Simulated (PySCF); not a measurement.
Run record: geometry optimisation, `c1c(cccc1[N+](=O)[O-])F`.

Method: PBE0-D3(BJ)/def2-SVP geometry optimisation, gas phase (PySCF 2.14.0). Start geometry: GFN2-xTB. The command runs a driver script over a list of jobs; the input below is this job's line of settings and its coordinates in Å.

Command:
```bash
OMP_NUM_THREADS=1 python probes_run.py task.json out
```

Input:
```
{"job": {"xc": "PBE0", "basis": "def2-SVP", "d3": "d3bj", "grid": 1, "kind": "geom"}, "charge": 0, "multiplicity": 1}
O      2.664936     1.502714     0.193253
N      2.289427     0.363074     0.037159
O      3.015659    -0.595772    -0.098923
C      0.861443     0.127151     0.011241
C      0.387584    -1.166117    -0.166899
C     -0.977862    -1.387231    -0.190247
C     -1.860152    -0.330314    -0.037356
C     -1.357590     0.950009     0.138479
F     -2.215368     1.970156     0.285733
C      0.000041     1.204886     0.166304
H      1.093532    -1.973536    -0.283911
H     -1.359157    -2.386446    -0.327778
H     -2.927557    -0.482598    -0.052435
H      0.384385     2.203552     0.303214
```

Output:
```
step   0  E = -535.02744361  max force = 0.013289
step   1  E = -535.02854951  max force = 0.002415
step   2  E = -535.02852533  max force = 0.002611
step   3  E = -535.02856369  max force = 0.000696
step   4  E = -535.02856206  max force = 0.000968
step   5  E = -535.02856670  max force = 0.000288
optimisation converged
```

Energies in Eh; «max force» is the largest Cartesian gradient component in Eh/bohr.

Problem. At which steps does the energy rise by more than 1e-5 Eh?

Solution. At step 2 (+0.02 mEh).

Problem. How much energy does the optimisation release, in eV?

Solution. E(step 0) − E(last step) = 0.001123 Eh, which is 0.031 eV.

Summary of the converged run: final energy -535.02857 Eh after 5 steps; dipole 3.81 D.

Hardware: one thread of an Intel Xeon Platinum 8259CL at 2.50 GHz, no GPU, on a shared host. Cost: 3.1 min wall, 2.2 min CPU, 0.64 GiB resident at most.
Labels such as C1 count atoms from 1, the log's own numbers from 0.
